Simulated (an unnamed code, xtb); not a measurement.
One start relaxed at several levels (xtb for GFN2-xTB, else the unnamed code in def2-TZVP; the unnamed code runs unrestricted): Ga(Me)2 (intended: SMILES [CH3][Ga][CH3]), all coordinates scaled by 0.88.

```xyz
9

Ga     0.2919     0.9487     0.0671
C     -0.5496     0.2907    -1.5077
H     -0.0209     0.4640    -2.2913
H     -1.4172     0.6804    -1.6354
H     -0.6516    -0.6604    -1.4096
C      0.5531    -0.2624     1.5097
H      1.1546    -0.9591     1.2279
H     -0.2857    -0.6663     1.7527
H      0.9253     0.1646     2.2868
```
Charge 0, spin multiplicity 2.

Bonds are judged by distance (1.2 times the sum of covalent radii, 1.32 for bridging hydrogen, 1.5 where pieces are held stiffly; atoms across a flat four-ring of two O, N, S or halogen bridges, and doubly bridged s-block atoms, are not joined).

The multiplicity alone is fixed; the levels may sit in different spatial states.

```csv
level,first stationary point,lowering from it (kcal/mol),final structure,point group,C–Ga bonds (Å),C–H bonds (Å),lowest mode (cm⁻¹),"rough cost (core-s, shared machine)"
GFN2-xTB,minimum,0.0,same bonds,C1,2.159,1.091 to 1.092,34,-
PBE,minimum,0.0,same bonds,Cs,2.019,1.096 to 1.102,39,200
B3LYP (VWN5),minimum,0.0,same bonds,Cs,(withheld),(withheld),37,300
```

Estimate the withheld B3LYP (VWN5) entries.


- B3LYP (VWN5), C–Ga bonds (Å): 2.023
- B3LYP (VWN5), C–H bonds (Å): 1.088 to 1.094

GFN2-xTB: This xTB method has no spin polarisation; the multiplicity only sets the occupations.
PBE, B3LYP (VWN5): At the end point <S²> = 0.75.
